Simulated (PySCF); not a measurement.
H9N3Si3, charge +1, doublet, at a GFN2-xTB geometry (a state made from the parent by changing its charge; the spin is typed, not shown lowest).

PySCF was given this input:
```python
from pyscf import gto, scf

mol = gto.M(
    atom='''
Si    1.713852   -0.427557   -0.492838
N     0.475350   -1.548254   -0.017183
Si   -1.175647   -1.325423    0.473383
N    -1.513695    0.377624    0.435281
Si   -0.538205    1.752980    0.019455
N     1.038346    1.170630   -0.418097
H     2.062800   -0.705453   -1.887423
H     2.796093   -0.506702    0.490192
H     0.771271   -2.512096   -0.027880
H    -2.033168   -1.978210   -0.517770
H    -1.299875   -1.779460    1.859844
H    -2.456024    0.612708    0.706258
H    -0.396279    2.584287    1.216386
H    -1.129572    2.385537   -1.161229
H     1.684753    1.899389   -0.678378
''',
    basis='sto-3g',
    charge=1,
    spin=1,
    verbose=3,
)

mf = scf.UHF(mol)
mf = mf.density_fit(auxbasis='def2-universal-jkfit')
mf.kernel()
```

### Question
What does this run give for the total energy, Mulliken (on the basis functions themselves) charges in atom order, nuclear repulsion energy, number of basis functions, <S^2>, HOMO energy?

### Answer

```
Quantity                                                                                                                                                                                                             Result
------------------------------------------------------------------  -------------------------------------------------------------------------------------------------------------------------------------------------------
total energy                                                                                                                                                                                                  -1023.1809 Eh
Mulliken (on the basis functions themselves) charges in atom order  Si1 1.01, N2 -0.67, Si3 1.01, N4 -0.67, Si5 1.01, N6 -0.67, H7 -0.10, H8 -0.10, H9 0.19, H10 -0.10, H11 -0.10, H12 0.19, H13 -0.10, H14 -0.10, H15 0.19
nuclear repulsion energy                                                                                                                                                                                        470.4939 Eh
number of basis functions                                                                                                                                                                                                51
<S^2>                                                                                                                                                                                                                 0.763
HOMO energy                                                                                                                                                                                                       -10.46 eV
```

These values belong to the state on which the SCF converged, which isn't shown to be the lowest.
